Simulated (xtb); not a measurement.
The xtb input:
```
$ xtb mol.xyz --gfn 1 --uhf 2 --gbsa acetonitrile --json

# file mol.xyz
5

Si    -0.00498940    -0.22294650    -0.21586766
Cl     2.17084122    -0.04892192     0.18430714
Cl    -2.17086610     0.18561930     0.04242559
H      0.01953520     0.85956253     0.82312830
H      0.05073932    -0.06216708    -1.65543747
```

The run sets the triplet of dichlorosilane, an excited state at a distorted geometry; the ground state is a closed-shell singlet. What does this run give for the total energy, dipole moment, Mulliken partial charges in atom order?


```
Property                                                                   Value
-----------------------------  -------------------------------------------------
total energy                                                         -11.3913 Eh
dipole moment                                                             0.81 D
partial charges in atom order  Si1 0.19, Cl2 -0.11, Cl3 -0.11, H4 0.08, H5 -0.05
```
